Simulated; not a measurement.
A set of 12 reactions (substitution), with CCSD(T)/CBS values in kJ/mol:

| reaction | ΔE |
| --- | --- |
| `BCN=C` + `[SiH3]CS` → `BCSC[SiH3]` + `C=N` | -13.9 |
| `N=CC(F)F` + `NBCl` → `N=CNBCl` + `FCF` | 20.4 |
| `COCCC#N` + `C[SiH](N)N` → `C[SiH](N)NC#N` + `CCOC` | 14.4 |
| `OC(O)Br` + `O[SiH3]` → `OC(O)O[SiH3]` + HBr | -18.3 |
| `N=C(S)[SiH2]O` + H₂Te → `N=C(S)[TeH]` + `O[SiH3]` | 37.9 |
| `C[CH2][SnH2][SiH3]` + `NC[SiH2]N` → `CN[SiH2]CN` + `[CH3][SnH2][SiH3]` | 33.6 |
| `C#COCCS` + NH₃ → `NCCS` + `C#CO` | 3.1 |
| `C=NC(=N)O` + H₂S → `C=NC(=N)S` + H₂O | 15.3 |
| `C[SiH](C)OP` + `[SH][Ge][Cl]` → `C[S][Ge][Cl]` + `C[SiH2]OP` | 57.8 |
| `CNBN` + `N=CS` → `CSC=N` + `NBN` | -44.2 |
| `CO/C=C/F` + `CC(=N)Cl` → `C/N=C(/C)Cl` + `O/C=C\F` | -36.5 |
| `C[O][Ti]([Cl])([Cl])[Cl]` + `[Li][SH]` → `[Li][S]C` + `[OH][Ti]([Cl])([Cl])[Cl]` | 11.1 |

Calculated with an electronic-structure code (gas phase, PBE0-D4/def2-TZVP geometries, no zero-point term in ΔE). CCSD(T)/CBS is the MP2 limit (def2-TZVPP, def2-QZVPP) plus CCSD(T) − MP2 in def2-TZVPP, frozen cores. This one scheme is used for every species. Double bonds are as drawn, so ΔE can hold a change between cis and trans. Functionals use def2-TZVPP. B3LYP here is the variant with VWN-RPA as its local correlation; programs differ in this. Elements past krypton have def2 core potentials. For Br, Ge, Li, Sn, Te, Ti outer-core shells are correlated without core-valence functions, which leaves a few kJ/mol of doubt a bond. Scalar relativity is left out up to krypton. Each species was taken in one conformer, which may not be the lowest.

Question: Give the mean, mean absolute and largest difference (level minus CCSD(T)/CBS, kJ/mol) for: PBE-D4, r2SCAN-D4, PBE0-D4, PBE, r2SCAN, PBE0, B3LYP, HF/def2-TZVPP, MP2/def2-TZVPP, SCS-MP2/def2-TZVPP, CCSD(T)/def2-TZVPP, SCS-MP2/def2-QZVPP, HF/CBS(def2), CCSD/CBS(def2). (Best estimate.)

Answer: The calculation gave: 
| level | mean | mean absolute | largest |
| --- | --- | --- | --- |
| PBE-D4 | -1.8 | 4.3 | -14.6 |
| r2SCAN-D4 | 0.0 | 3.8 | -13.0 |
| PBE0-D4 | -1.0 | 3.9 | -12.7 |
| PBE | -0.7 | 5.1 | -14.9 |
| r2SCAN | 0.2 | 3.8 | -13.0 |
| PBE0 | -0.1 | 4.7 | -12.9 |
| B3LYP | 1.4 | 5.4 | -12.7 |
| HF/def2-TZVPP | 4.3 | 9.3 | 31.6 |
| MP2/def2-TZVPP | -0.8 | 2.2 | -5.2 |
| SCS-MP2/def2-TZVPP | 0.4 | 2.2 | 5.1 |
| CCSD(T)/def2-TZVPP | 1.8 | 3.1 | 6.5 |
| SCS-MP2/def2-QZVPP | -0.6 | 1.7 | -6.2 |
| HF/CBS(def2) | 4.0 | 9.0 | 31.0 |
| CCSD/CBS(def2) | 0.7 | 1.7 | 4.2 |

The largest T1 diagnostic in the set is 0.024, for `[OH][Ti]([Cl])([Cl])[Cl]` (customary mark 0.02).

CCSD(T)/CBS is a level of theory with its own doubt, and the functionals carry their triple-zeta basis error, so these figures describe this set and don't rank the functionals.

Wall times of runs on species here (2 to 15 atoms): PBE-D4/def2-TZVPP single point (47 runs), 0.2 to 8.5 s each on 2 to 8 threads, plus one NVIDIA H100 GPU for one of the runs; r2SCAN-D4/def2-TZVPP single point (47 runs), 0.45 to 11 s each on 2 to 8 threads, plus one NVIDIA H100 GPU for one of the runs; PBE0-D4/def2-TZVP relaxation (47 runs), 0.6 s to 2 min each on 2 to 8 threads, plus one NVIDIA H100 GPU for one of the runs; PBE0-D4/def2-TZVP vibrational analysis (34 runs), 0.8 s to 5.2 min each on 2 to 8 threads. They ran on various AMD EPYC, Arm Neoverse and Intel Xeon processors (where recorded). Some hosts and some GPUs were shared with other jobs. The program was a development build.
